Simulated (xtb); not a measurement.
xtb input:

```bash
xtb mol.xyz --gfn 2 --sp --chrg -1 --uhf 1
```
mol.xyz:
```
2

I     -0.00000000    -0.00000000    -1.66521061
I      0.00000000     0.00000000     1.66521061
```

Problem. Predict the final energy.

Solution. -7.89698 Eh (GFN2-xTB).
